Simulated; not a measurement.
The numbers below are computed, except where a source is named.
These are the eigenvalues of the occupied orbitals of an atom or ion with whole-number occupations (Ry). Code: a radial shooting solver on a logarithmic mesh with Libxc functionals. Model: scalar-relativistic Kohn-Sham, PBEsol, spin-polarised, spherical densities, finite nucleus; Fermi nuclear charge, rms radius of each element as measured or else 0.836 A^(1/3) + 0.57 fm.

| orbital | eigenvalue |
|---|---|
| 1s up | -9718.597 |
| 1s down | -9718.585 |
| 2s up | -1867.718 |
| 2s down | -1867.710 |
| 2p up | -1525.085 |
| 2p down | -1525.075 |
| 3s up | -491.1771 |
| 3s down | -491.1289 |
| 3p up | -397.2133 |
| 3p down | -397.1625 |
| 3d up | -322.0089 |
| 3d down | -321.9672 |
| 4s up | -140.2970 |
| 4s down | -140.2589 |
| 4p up | -109.6311 |
| 4p down | -109.5957 |
| 4d up | -81.01499 |
| 4d down | -80.97578 |
| 4f up | -51.55750 |
| 4f down | -51.50441 |
| 5s up | -43.54002 |
| 5s down | -43.38471 |
| 5p up | -33.68118 |
| 5p down | -33.49224 |
| 5d up | -23.82830 |
| 5d down | -23.60026 |
| 6s up | -17.37810 |
| 6s down | -17.02393 |
| 5f up | -14.38488 |
| 6p up | -14.23766 |

Which element is it, and in what charge state? The configuration may be excited. Open shells, if any, are filled with parallel spins first.

Answer. Z = 97, berkelium, charge +12: Bk12+ in [Hg] 5f3 6p2. The list shows which subshells hold electrons but not how many an open one holds; the 1s level, -4859.3 hartree, gives Z - s = 98.6 by -(Z - s)^2/2, which with screening and relativity narrows Z to a few neighbours, and the depths of the outer levels then fix element, charge and occupations together.

Time and hardware: the calculation behind this took 0.34 s of wall time on one thread (processor not recorded).
